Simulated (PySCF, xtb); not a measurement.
C₆H₆O, SMILES C1C(=CO1)CC#C.

GFN2-xTB (xtb) at its own geometry gives an orbital gap of 4.70 eV and a dipole moment of 1.67 D.

Geometry optimised at B3LYP-D3(BJ)/def2-SVP. The structure was generated by enumeration, and PubChem lists no compound with its InChIKey, so it may never have been made. One conformer was computed; it need not be the lowest.

Problem. What does PBE/def2-TZVP (PySCF) give? (An estimate is asked for; the answer gives what the named calculation found.)

Solution. gap 4.58 eV (levels -5.28 and -0.69 eV), dipole 1.01 D.
